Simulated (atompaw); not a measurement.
## Pseudopotential generation for thulium (Tm): PAW (atompaw), PBE, scalar-relativistic.

The input file (atompaw 4.2.0.5):

```
Tm 69
GGA-PBE scalarrelativistic loggrid 2001 logderivrange -6 5 276
6 6 5 4 0 0
6 0 1
6 1 0
5 2 0
4 3 13
0 0 0
c
c
c
c
v
v
c
c
c
v
v
c
c
v
v
3
2.30 2.10 2.15 1.35
n
n
y
2.55
n
y
-0.15
n
custom rrkj gramschmidtortho sinc
bessel
1.80
2.30
1.70
2.15
2.30
2.30
1.45
1.45
PWSCFOUT
UPFDX 0.0125d0 UPFXMIN -7.d0 UPFZMESH 69.d0
END
```

Command:

```bash
atompaw < Tm.input > Tm.log
```

Output (summary file):

```
Completed calculations for Tm (AE)

 Exchange-correlation type: GGA, Perdew-Burke-Ernzerhof

 Radial integration grid is logarithmic
 r0 =   9.8597753E-05 h =   6.8032450E-03   n =      2001 rmax =   8.0000000E+01

 Scalar relativistic calculation

 AEatom converged in  56 iterations
   nz     =  69.00
   delta  =       6.433962250195E-16

 All Electron Orbital energies:
  n  l      occupancy      energy
  1  0      2.0000000E+00 -4.3583629E+03
  2  0      2.0000000E+00 -7.3572136E+02
  3  0      2.0000000E+00 -1.6572568E+02
  4  0      2.0000000E+00 -3.3037057E+01
  5  0      2.0000000E+00 -4.4178503E+00
  6  0      1.0000000E+00 -6.7369676E-01
  2  1      6.0000000E+00 -6.4958847E+02
  3  1      6.0000000E+00 -1.3964859E+02
  4  1      6.0000000E+00 -2.4470792E+01
  5  1      6.0000000E+00 -2.4710080E+00
  6  1      0.0000000E+00 -4.0460764E-01
  3  2      1.0000000E+01 -1.0747922E+02
  4  2      1.0000000E+01 -1.3101058E+01
  5  2      0.0000000E+00 -4.8244359E-01
  4  3      1.3000000E+01 -7.1653300E-01

 Total energy
   Total                    :   -27134.46437837288977

 ---
 Completed calculations for Tm (SC)

 Exchange-correlation type: GGA, Perdew-Burke-Ernzerhof

 Radial integration grid is logarithmic
 r0 =   9.8597753E-05 h =   6.8032450E-03   n =      2001 rmax =   8.0000000E+01

 Scalar relativistic calculation

 SCatom converged in   4 iterations
   nz     =  69.00
   delta  =       8.832831416099E-16

 Valence Electron Orbital energies:
  n  l      occupancy      energy
   5  0      2.0000000E+00 -4.4178503E+00
   6  0      1.0000000E+00 -6.7369676E-01
   5  1      6.0000000E+00 -2.4710080E+00
   6  1      0.0000000E+00 -4.0460764E-01
   5  2      0.0000000E+00 -4.8244359E-01
   4  3      1.3000000E+01 -7.1653300E-01

 Total energy
   Total                    :   -27134.46437834307289
   Valence                  :     -946.12381048589396

 PAW parameters:
       lmax =            3
         rc =    2.3105707306773700
        irc =         1480
   rc_shape =    2.1006459017628774
    rc_vloc =    2.1585983729914830
    rc_core =    1.3590848686300090
   Vloc: truncated form - Vps(r)=A.sin(qr)/r for r<rc
   Projector type: RRKJ pseudization + Gram-Schmidt ortho.
   Sinc^2 compensation charge shape zeroed at   2.1006E+00

 Number of basis functions     8
 No.   n  nodes  l      Energy         Cp coeff         Occ
  1    5    4    0   -0.4417850E+01  0.1000000E+01  0.2000000E+01
  2    6    5    0   -0.6736968E+00  0.1190799E+01  0.1000000E+01
  3    5    3    1   -0.2471008E+01  0.1000000E+01  0.6000000E+01
  4    6    4    1   -0.4046076E+00  0.2189674E+00  0.0000000E+00
  5    5    2    2   -0.4824436E+00  0.1000000E+01  0.0000000E+00
  6  999    3    2    0.2550000E+01  0.5260523E+00  0.0000000E+00
  7    4    0    3   -0.7165330E+00  0.1000000E+01  0.1300000E+02
  8  999    1    3   -0.1500000E+00  0.6809070E-01  0.0000000E+00

 Eigenvalues of overlap operator (in the basis of projectors):
    1        8.25436524E-02
    2        2.74154488E-01
    3        3.16440632E-01
    4        2.93232930E+00
    5        3.17274949E+00
    6        1.02265158E+01
    7        1.16130180E+01
    8        4.71795040E+01

 Orbital leakage outside PAW augmentation regions
   orb  is_core?  %out_of_sphere
   1 0    T           0.00
   2 0    T          -0.00
   3 0    T           0.00
   4 0    T           0.00
   5 0    F           1.69
   6 0    F          87.90
   2 1    T           0.00
   3 1    T           0.00
   4 1    T           0.00
   5 1    F           7.21
   6 1    F          95.67
   3 2    T           0.00
   4 2    T           0.00
   5 2    F          58.07
   4 3    F           1.82

 Summary of PAW energies
   Total valence energy     :   -946.12381254751358
   Smooth energy            :    102.58542533115774
   One center               :  -1048.70923787867127
   Smooth kinetic           :     82.75233184608585
   Vloc energy              :     34.71494208536139
   Smooth exch-corr         :    -23.68913946606507
   One-center xc            :   -546.29225237023900
```

The run took about 22 s on one core of a shared server CPU.
